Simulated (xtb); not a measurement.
CH₃Be (SMILES [Be][CH3]), doublet, at a GFN2-xTB geometry (such geometries of metal compounds can be far from the true shape) (the spin is typed, not shown lowest), atoms displaced at random by about 0.06 Å a coordinate; GFN2-xTB (xtb 6.7.1).

This input is right and runs as meant.

xtb was given this input:
```
$ xtb mol.xyz --gfn 2 --chrg 0 --uhf 1 --opt --json

# file mol.xyz
5

Be    -0.93219117    -0.57542192    -0.77270465
C      0.23265346     0.19789488     0.15761927
H      0.91281435    -0.53039217     0.90047225
H     -0.13372365     0.83860783     0.99648413
H      1.06126616     0.60181855    -0.42247122
```

It converges to -4.22585 Eh.

Edit:
```diff
-$ xtb mol.xyz --gfn 2 --chrg 0 --uhf 1 --opt --json
+$ xtb mol.xyz --gfn 2 --chrg 0 --uhf 1 --opt --optimise --json
```

Q: Predict the outcome of the edited job.

A: An option is misspelt. The program ignores the option; the run is otherwise unchanged.

Edit:
```diff
-$ xtb mol.xyz --gfn 2 --chrg 0 --uhf 1 --opt --json
+$ xtb mol.xyz --gfn 3 --chrg 0 --uhf 1 --opt --json
```

Q: What happens when this is run?

A: --gfn 3 names no method. The program accepts it and gives the same energy as the correct input, -4.22585 Eh, so here the slip does no harm.

Edit:
```diff
-$ xtb mol.xyz --gfn 2 --chrg 0 --uhf 1 --opt --json
+$ xtb mol.xyz --gfn 2 --chrg 0 --uhf 1 --opt --alpb acteone --json
```

Q: What happens when this is run?

A: The solvent name is misspelt. The program stops before any SCF cycle: `-1- solv_model_loadInternalParam: solvent: 'acteone' is not parametrized`.
